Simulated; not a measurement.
Species: the fermium ion Fm60+. Configuration: [Kr] 4d4. Calculated with a radial shooting solver on a logarithmic mesh with Libxc functionals: scalar-relativistic Kohn-Sham, PW91, spin-polarised, spherical densities, point nucleus; open shells are filled with parallel spins first (spin-orbit coupling, left out, can overturn this in heavy ions).

Local quantities along the radius. ELF = 1/(1 + alpha^2) is the electron localisation function; alpha = (tau - tau_W)/tau_unif compares the Pauli kinetic energy density with that of the uniform gas (summed over spins); r v_xc is r times the local exchange-correlation potential of spin up (hartree bohr); -r V(r) is the screened charge that the Kohn-Sham potential of spin up presents (atomic units). tau is taken from the large components.

r (bohr)	ELF	alpha	r v_xc	-r V(r)
0.0008291	1.000	0.01739	-0.1714	99.54
0.001063	1.000	0.02013	-0.1916	99.39
0.001362	0.999	0.02389	-0.2162	99.19
0.001759	0.999	0.02945	-0.2465	98.94
0.002254	0.999	0.03751	-0.2805	98.62
0.002911	0.997	0.05064	-0.3198	98.21
0.003731	0.995	0.07192	-0.3606	97.72
0.004781	0.988	0.1096	-0.4022	97.10
0.006176	0.967	0.1844	-0.4425	96.31
0.007914	0.901	0.3310	-0.4759	95.38
0.01014	0.721	0.6220	-0.5017	94.25
0.0131	0.452	1.102	-0.5229	92.84
0.01679	0.336	1.405	-0.5510	91.21
0.02151	0.436	1.138	-0.6271	89.32
0.02779	0.656	0.7240	-0.7536	87.07
0.03561	0.755	0.5694	-0.8534	84.55
0.046	0.653	0.7296	-0.8975	81.64
0.05895	0.390	1.252	-0.8990	78.57
0.07554	0.387	1.257	-0.9757	75.36
0.09758	0.671	0.7001	-1.166	72.08
0.125	0.742	0.5890	-1.210	69.03
0.1602	0.415	1.187	-1.076	66.31
0.207	0.286	1.581	-1.061	64.09
0.2652	0.735	0.5999	-1.296	62.63
0.3399	0.789	0.5168	-1.150	61.51
0.4391	0.434	1.142	-0.7238	60.77
0.5626	0.035	5.251	-0.7681	60.77
0.7268	0.000	61.27	-0.05489	60.05

On this mesh the ELF has minima near r = 0.017, 0.067, 0.18 bohr, which separate the shells, and maxima near 0.036 (0.76), 0.11 (0.74), 0.30 (0.81).

Self-consistent cycle (total energy in hartree, residual of the potential): 1: -31677.68679, 2e+02; 2: -31774.17890, 1e+02; 3: -31841.92273, 2e+00; 4: -31842.31519, 9e-01; 5: -31842.16978, 6e-03; 6: -31842.17059, 6e-04; 7: -31842.17062, 3e-04; 8: -31842.17061, 2e-04; 9: -31842.17061, 8e-05; 10: -31842.17060, 4e-05; 11: -31842.17060, 1e-06; 12: -31842.17060, 1e-08.

The calculation behind this took 0.22 s on one thread (processor not recorded).
